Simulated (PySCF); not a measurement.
Isomers of C8H18Si. Theory: PBE0-D3(BJ)/def2-SVP geometry optimisation, gas phase (PySCF). One conformer each; no zero-point energy, no entropy. No frequencies were run at this level. Point groups hold within 0.08 Å.

Question: Order them by energy at this level, lowest first, and give relative energies in kcal/mol.
A. `[CH3:1][CH2:2][C@@H:3]([CH3:4])[C@H:5]1[CH2:6][CH2:7][C@H:8]1[SiH3:9]` with C1–C2–C3–C4 61°, C2–C3–C5–C6 58°, C3–C5–C6–C7 144°, C5–C6–C7–C8 -19°, C6–C7–C8–Si9 -100°, C3–C5–C8–C7 -144°
B. `[CH3:1][CH2:2][CH2:3][C@H:4]1[CH2:5][CH2:6][CH2:7][CH2:8][SiH2:9]1` with C1–C2–C3–C4 -177°, C2–C3–C4–C5 175°, C3–C4–C5–C6 -178°, C4–C5–C6–C7 -67°, C5–C6–C7–C8 65°, C6–C7–C8–Si9 -54°
C. SiEt3(vinyl), `C=C[Si](CC)(CC)CC`

Answer: B (0.0), C (13.0), A (27.8).

As drawn, the highest has a four-membered ring, which the lowest lacks.

```
                         SMILES      E (Eh)  E rel (kcal/mol)  dipole (D)  point group       A, B, C (MHz)
           CCC[C@H]1CCCC[SiH2]1  -604.40127               0.0        0.77           C1  2771, 703.8, 593.6
              C=C[Si](CC)(CC)CC  -604.38059              13.0        0.17           C1   1159, 1031, 921.3
CC[C@@H](C)[C@H]1CC[C@H]1[SiH3]  -604.35698              27.8        1.01           C1  2007, 832.1, 700.6
```

Time and hardware: 3 timed runs behind this (PBE0-D3(BJ)/def2-SVP geometry optimisation; inputs of 27 atoms) needed 5.5 to 14 min of wall time each, on one thread of Intel Xeon at 2.5 GHz (where recorded). Some hosts were shared with other jobs.
